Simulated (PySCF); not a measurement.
Predicted microwave data (CAM-B3LYP/def2-SVPD in PySCF (dipole) on a GFN2-xTB geometry, gas phase) for one isomer of C6H8O2:

```
Rotational constants : A = 2731, B = 1982, C = 1207 MHz
Dipole components    : |μa| = 2.71 D, |μb| = 2.11 D, |μc| = 0.91 D
Inertial defect      : -21.37 u·Å²
κ                    : 0.02
```

Problem. Which candidate fits, each taken in the one conformer that was computed?
A. `[CH3:1][O:2][C@H:3]1[C:4](=[O:5])[CH:6]=[C:7]1[CH3:8]` with C1–O2–C3–C4 76°
B. `[CH3:1][O:2][C:3]1=[CH:4][C:5](=[O:6])[CH2:7][CH2:8]1` with C1–O2–C3–C4 0°
C. `[CH3:1][O:2][CH2:3][c:4]1[cH:5][cH:6][o:7][cH:8]1` with C1–O2–C3–C4 -65°, O2–C3–C4–C5 -56°
D. `[CH3:1][O:2][C:3](=[O:4])[C@@H:5]1[CH:6]=[CH:7][CH2:8]1` with C1–O2–C3–O4 -1°, O2–C3–C5–C6 -96°
E. `[CH2:1]=[CH:2]/[CH:3]=[CH:4]/[O:5][C:6]([CH3:7])=[O:8]` with C1–C2–C3–C4 180°, C3–C4–O5–C6 180°, C4–O5–C6–C7 180°

Solution. A. It is CO[C@H]1C(=O)C=C1C, an asymmetric top, point group C1. The candidates at the same level (rigid rotor, commonest isotopes):

```
             SMILES  A (MHz)  B (MHz)  C (MHz)  μa (D)  μb (D)  μc (D)  Δ (u·Å²)  point group                        rotor
 CO[C@H]1C(=O)C=C1C     2731     1982     1207    2.71    2.11    0.91    -21.37           C1               asymmetric top
COC(=O)[C@@H]1C=CC1     5513     1302     1197    0.18    1.50    0.66    -57.66           C1  near-prolate asymmetric top
     COC1=CC(=O)CC1     4498     1414     1098    4.23    1.48    0.00     -9.42           Cs               asymmetric top
    C=C/C=C/OC(C)=O     8482    781.4    718.7    0.02    1.94    0.00     -3.12           Cs  near-prolate asymmetric top
         COCc1ccoc1     4861     1301     1252    0.30    0.59    0.28    -88.66           C1  near-prolate asymmetric top
```

`C=C/C=C/OC(C)=O` has A 211 % too high; `COC(=O)[C@@H]1C=CC1` has A 102 % too high; `COC1=CC(=O)CC1` has A 65 % too high; `COCc1ccoc1` has A 78 % too high. No structure here is proved a minimum.

Time and hardware: 5 timed runs behind this (TDDFT CAM-B3LYP/def2-SVPD; inputs of 16 atoms) took 37 to 96 s of wall time each (median 60 s), on one thread of Intel Xeon 6975P-C (where recorded). Some hosts were shared with other jobs, which can slow a run.
